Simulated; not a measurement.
Reactions of C$_{2}$H$_{6}$CdClN (`C[N](C)[Cd][Cl]`).

Computed with an electronic-structure code on PBE0-D4/def2-TZVP structures; ΔE is electronic, products minus reactants. CCSD(T)/CBS is the MP2 limit (def2-TZVPP, def2-QZVPP) plus CCSD(T) − MP2 in def2-TZVPP, frozen cores. This one scheme is used for every species, atoms too. For atomizations the MP2-based limit and the directly extrapolated one differ by several kJ/mol either way, and by 10 to 25 for some Ge, Se and Sn compounds, so smaller differences from it don't rank the levels. DFT in def2-TZVPP. Open shells (•) are unrestricted, without spin–orbit coupling. Spin–orbit coupling would lower the free atoms: a little for C, Cl. def2 core potentials past Kr. Bonds to Cd are less sure, by a few kJ/mol each and by 10 to 20 or more in all where they break to atoms, as the def2 sets lack core-valence functions. Each species was taken in one conformer, which may not be the lowest.

| reaction | ωB97M-V (kJ/mol) | HF/CBS(def2) (kJ/mol) | PBE-D4 (kJ/mol) | ωB97X-V (kJ/mol) | CCSD(T)/CBS(def2) (kJ/mol) |
| --- | --- | --- | --- | --- | --- |
| `C[N](C)[Cd][Cl]` + `O[SiH3]` → `[SiH3][O][Cd][Cl]` + `CNC` | -49 | -74 | -37 | -51 | -47 |
| `C[N](C)[Cd][Cl]` + HCl → `[Cl][Cd][Cl]` + `CNC` | -145 | -185 | -128 | -145 | -140 |
| `C[N](C)[Cd][Cl]` + H₂O → `C[N](C)[Cd][OH]` + HCl | 119 | 143 | 108 | 117 | 120 |
| `C[N](C)[Cd][Cl]` + H–F → `C[N](C)[Cd][F]` + HCl | 83 | 93 | 74 | 79 | 88 |
| `C[N](C)[Cd][Cl]` + CH₃SH → `C[S][Cd][N](C)C` + HCl | 46 | 69 | 36 | 49 | 43 |
| `C[N](C)[Cd][Cl]` + `CNC` → `C[N](C)[Cd][N](C)C` + HCl | 150 | 191 | 137 | 150 | 147 |
| `C[N](C)[Cd][Cl]` + H₂S → `[SH][Cd][Cl]` + `CNC` | -118 | -140 | -109 | -115 | -115 |
| `C[N](C)[Cd][Cl]` + H₂S → `C[N](C)[Cd][SH]` + HCl | 32 | 48 | 25 | 34 | 30 |
| `C[N](C)[Cd][Cl]` + CH₃OH → `C[O][Cd][Cl]` + `CNC` | -19 | -35 | -16 | -21 | -16 |
| `C[N](C)[Cd][Cl]` → 2 C• + Cd (atom) + Cl• + 6 H• + N• | 3642 | 2589 | 3699 | 3648 | 3617 |

Largest T1 diagnostic: 0.016, for `C[O][Cd][Cl]`.

Wall-clock times of runs on species here (2 to 19 atoms): PBE-D4/def2-TZVPP single point (18 runs), 0.2 to 11 s each on 2 to 4 threads, plus one NVIDIA H100 GPU for 3 of the runs; PBE0-D4/def2-TZVP vibrational analysis (16 runs), 0.8 s to 2.7 min each on 2 to 4 threads, plus one NVIDIA H100 GPU for one of the runs. They ran on various AMD EPYC, Arm Neoverse and Intel Xeon processors (where recorded). Some hosts and some GPUs were shared, and the program was a development build.
